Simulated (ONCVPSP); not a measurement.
Pseudopotential generation for Cu: ONCV, PBEsol, scalar-relativistic.

ONCVPSP 4.0.1 input, shortened (lines: element, Z, core and valence counts, functional; n l f; lmax; l rc ep ncon nbas qcut; lloc lpopt rc5 dvloc0; l nproj debl; icmod fcfact rcfact), PBEsol, scalar-relativistic:

```
  Cu 29.00    5    2  -116133      upf
    1    0    2.00
    2    0    2.00
    2    1    6.00
    3    0    2.00
    3    1    6.00
    3    2   10.00
    4    0    1.00
    2
    0    1.85    0.00    4    7    3.80
    1    1.85    0.38    4    7    5.00
    2    1.00    0.00    5    9   15.60
    4    5    0.80    1.00
    0    3    2.30
    1    1    2.20
    2    2    0.40
    3    2.75    1.40
```

Results:

```json
{
 "Cutoffs needed": "102 Ha and 115 Ha (the cutoffs (Ha) at which the residual kinetic energy of the hardest occupied pseudo-wave falls to 1 and 0.1 mHa per electron)",
 "Ghost test": "ghosts flagged at negative energy: p at -15.4 eV; GHOST(+) flagged for s at 39.8 eV; a true bound ghost makes a file unfit for plane-wave use",
 "Configuration tests": "2 of 4 tests not solved or not reliable",
 "rms error of d²Exc/dni dnj": "7.95 mHa without and 3.99 mHa with the model core"
}
```

Generation and tests took about 2.7 s on one core of a shared server CPU.
